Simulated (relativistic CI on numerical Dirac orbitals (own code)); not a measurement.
Bh59+: q coefficients and field-shift factors

Method of calculation: Dirac-Coulomb-Breit CI, KLI orbitals optimised for each configuration, derivatives by finite differences, unscaled Slater integrals, QED left out (own radial code, finite nucleus).

CI space (outside the closed core [Ar] 3d10): 4s2 4p6 4d10 4f2, 4s2 4p6 4d9 4f3, 4s2 4p5 4d10 4f3, 4s2 4p6 4d10 4f 5s, 4s2 4p6 4d10 4f 5p, 4s2 4p6 4d10 5s2, 4s 4p6 4d10 4f3, 4s2 4p6 4d9 4f2 5s. Levels of other configurations are missing.

With x = (α/α₀)² − 1 an excitation energy changes as ω = ω₀ + qx; K = 2q/ω₀ is the relative enhancement. Terms are leading LS components, so labels can repeat. The field-shift factor is F = δν/δ⟨r²⟩ for the transition from the lowest level.

Lowest level 4s2 4p6 4d10 4f2 3H_4.

```tsv
Level	ω₀ (cm⁻¹)	q (cm⁻¹)	K	F (GHz/fm²)
4s2 4p6 4d10 4f2 3F_2	50062	6082	0.243	3.19
4s2 4p6 4d10 4f2 3P_0	182319	15250	0.167	11.9
4s2 4p6 4d10 4f2 3H_5	279701	267000	1.91	70.5
4s2 4p6 4d10 4f2 1G_4	304247	267100	1.76	71.6
4s2 4p6 4d10 4f2 3F_3	308546	269800	1.75	72.1
4s2 4p6 4d10 4f2 1I_6	367450	272200	1.48	76.2
4s2 4p6 4d10 4f2 3P_2	371792	268200	1.44	74.8
4s2 4p6 4d10 4f2 3P_1	409013	273400	1.34	77.2
4s2 4p6 4d10 4f2 3H_6	590156	524500	1.78	141
4s2 4p6 4d10 4f2 3F_4	596923	536400	1.8	143
4s2 4p6 4d10 4f2 1D_2	669480	536200	1.6	146
4s2 4p6 4d10 4f2 1S_0	803590	530200	1.32	152
4s2 4p6 4d9 4f3 5H°_4	2961838	33180	0.0224	345
4s2 4p6 4d9 4f3 5H°_3	2973200	46630	0.0314	348
4s2 4p6 4d9 4f3 5G°_2	2982602	44380	0.0298	345
4s2 4p6 4d9 4f3 3H°_5	2989614	31910	0.0213	347
4s2 4p6 4d9 4f3 3L°_7	3011251	24010	0.0159	347
4s2 4p6 4d9 4f3 3K°_6	3012106	25810	0.0171	347
4s2 4p6 4d9 4f3 3D°_2	3020546	39680	0.0263	348
4s2 4p6 4d9 4f3 3P°_1	3040241	44230	0.0291	350
4s2 4p6 4d9 4f3 3G°_4	3059358	36100	0.0236	351
4s2 4p6 4d9 4f3 3F°_3	3078289	39380	0.0256	350
4s2 4p6 4d9 4f3 5D°_0	3102367	56000	0.0361	356
```

At this charge energies of transitions that change n are usually good to better than 1 %, and those within a shell (Δn = 0) to a few per cent.
